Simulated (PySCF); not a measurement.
Here is a job for PySCF.
```python
from pyscf import gto, scf, mp

mol = gto.Mole()
mol.atom = '''
    Cl   -0.000000   -0.000000   -0.073934
    H     0.000000    0.000000    1.256873
'''
mol.basis = 'cc-pvdz'
mol.charge = 1
mol.spin = 1
mol.verbose = 4
mol.build()

mf = scf.UHF(mol)
mf.kernel()

pt = mp.MP2(mf, frozen=5)
pt.kernel()
print('E(MP2) = %.10f' % pt.e_tot)
```

Task: What does this run give for the SCF-reference <S^2>, total energy?

Result: 
| Quantity | Value |
|---|---|
| SCF-reference <S^2> | 0.758 |
| total energy | -459.7822 Eh |

These values belong to the state on which the SCF converged, which isn't shown to be the lowest.
